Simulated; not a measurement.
Born–Oppenheimer molecular dynamics of BClH4O2 (8 atoms, charge 0, multiplicity 1). It starts at the highest image of a converged band. Of that band: Neighbouring images differ by up to 1.5 eV, so the band resolves the path poorly. A vibrational analysis at the climbing image gives one clearly imaginary mode, 1377i cm⁻¹: a first-order saddle point.

Theory: RKS PBE0/def2-SVP.

```
ensemble                      : NVE (velocity Verlet)
time step                     : 0.5 fs
steps asked                   : 200
starting velocities drawn for : 100 K
seed                          : 11015
```

Frames 2.5 fs apart, positions in Å.

Velocities at 40.0 fs (Å/ps):

```
B -2.02 6.98 7.64
H -20.59 -56.04 72.64
Cl 0.62 0.99 -0.11
O 2.49 1.52 -1.14
H -23.93 1.01 10.64
O 2.51 2.08 -12.51
H -0.10 -17.08 0.06
H -35.15 -94.92 55.28
```

```xyz
8
Properties=species:S:1:pos:R:3 time_fs=40.0 energy_less_start_eV=-1.343 T=1830
B 0.189 0.659 -0.248
H -1.161 -2.260 3.028
Cl 1.464 -0.561 -0.372
O -1.085 0.151 -0.446
H -1.162 -0.730 -0.815
O 0.243 1.674 0.659
H 1.106 1.748 1.122
H -0.898 -1.912 3.647
8
Properties=species:S:1:pos:R:3 time_fs=42.5 energy_less_start_eV=-1.389 T=1890
B 0.178 0.670 -0.223
H -1.223 -2.414 3.184
Cl 1.467 -0.558 -0.373
O -1.078 0.158 -0.450
H -1.210 -0.727 -0.794
O 0.251 1.681 0.627
H 1.085 1.707 1.103
H -0.975 -2.136 3.811
8
Properties=species:S:1:pos:R:3 time_fs=45.0 energy_less_start_eV=-1.449 T=1970
B 0.156 0.663 -0.191
H -1.302 -2.587 3.297
Cl 1.470 -0.555 -0.374
O -1.071 0.169 -0.455
H -1.226 -0.718 -0.787
O 0.261 1.692 0.596
H 1.073 1.677 1.077
H -1.035 -2.340 4.018
8
Properties=species:S:1:pos:R:3 time_fs=47.5 energy_less_start_eV=-1.629 T=2200
B 0.129 0.635 -0.158
H -1.360 -2.741 3.468
Cl 1.475 -0.551 -0.377
O -1.068 0.183 -0.463
H -1.209 -0.702 -0.789
O 0.271 1.712 0.567
H 1.107 1.665 1.067
H -1.116 -2.563 4.166
8
Properties=species:S:1:pos:R:3 time_fs=50.0 energy_less_start_eV=-1.718 T=2315
B 0.105 0.593 -0.124
H -1.419 -2.894 3.635
Cl 1.481 -0.547 -0.379
O -1.072 0.200 -0.472
H -1.169 -0.691 -0.805
O 0.285 1.738 0.541
H 1.123 1.675 1.035
H -1.197 -2.787 4.319
8
Properties=species:S:1:pos:R:3 time_fs=52.5 energy_less_start_eV=-1.733 T=2335
B 0.093 0.549 -0.087
H -1.494 -3.056 3.752
Cl 1.487 -0.543 -0.381
O -1.087 0.214 -0.485
H -1.119 -0.685 -0.833
O 0.301 1.765 0.518
H 1.122 1.709 0.983
H -1.261 -3.002 4.522
8
Properties=species:S:1:pos:R:3 time_fs=55.0 energy_less_start_eV=-1.751 T=2356
B 0.094 0.513 -0.044
H -1.551 -3.215 3.929
Cl 1.493 -0.539 -0.383
O -1.112 0.225 -0.501
H -1.076 -0.669 -0.867
O 0.315 1.788 0.494
H 1.166 1.765 0.948
H -1.343 -3.220 4.664
8
Properties=species:S:1:pos:R:3 time_fs=57.5 energy_less_start_eV=-1.617 T=2185
B 0.101 0.493 0.001
H -1.607 -3.371 4.107
Cl 1.499 -0.535 -0.385
O -1.139 0.232 -0.517
H -1.056 -0.645 -0.909
O 0.328 1.804 0.469
H 1.211 1.840 0.905
H -1.425 -3.441 4.806
8
Properties=species:S:1:pos:R:3 time_fs=60.0 energy_less_start_eV=-1.490 T=2022
B 0.107 0.490 0.041
H -1.678 -3.524 4.231
Cl 1.505 -0.532 -0.386
O -1.162 0.238 -0.531
H -1.064 -0.621 -0.964
O 0.343 1.811 0.446
H 1.212 1.923 0.833
H -1.493 -3.666 5.001
8
Properties=species:S:1:pos:R:3 time_fs=62.5 energy_less_start_eV=-1.416 T=1925
B 0.105 0.502 0.069
H -1.736 -3.688 4.413
Cl 1.511 -0.530 -0.386
O -1.177 0.242 -0.539
H -1.096 -0.594 -1.022
O 0.355 1.810 0.423
H 1.224 2.010 0.758
H -1.575 -3.878 5.138
8
Properties=species:S:1:pos:R:3 time_fs=65.0 energy_less_start_eV=-1.322 T=1805
B 0.096 0.524 0.081
H -1.791 -3.851 4.601
Cl 1.516 -0.528 -0.385
O -1.181 0.246 -0.540
H -1.138 -0.557 -1.072
O 0.364 1.804 0.402
H 1.257 2.087 0.686
H -1.659 -4.092 5.270
8
Properties=species:S:1:pos:R:3 time_fs=67.5 energy_less_start_eV=-1.329 T=1814
B 0.080 0.547 0.073
H -1.858 -3.996 4.734
Cl 1.520 -0.526 -0.383
O -1.175 0.251 -0.534
H -1.176 -0.521 -1.109
O 0.371 1.798 0.385
H 1.252 2.123 0.599
H -1.732 -4.324 5.457
```

Of the whole run (100 fs, mean temperature of the second half 2072 K): The conserved energy stayed within 0.21 meV per atom of its start (net change -0.007 meV per atom), so the integration is sound. The kinetic energy rose, since the run started high on the potential surface and went downhill. It ends in pieces (BClH2O2 + H2), so much of that is their flight and rotation, not heat. A run of 0.1 ps of so small a system gives no equilibrium averages. The orbitals stay closed-shell, which can raise the energy where a bond breaks towards radicals; this wasn't checked here.

Run time: 8.2 min on 1 thread of Arm Neoverse V1 (shared host), peak memory 0.17 GiB.
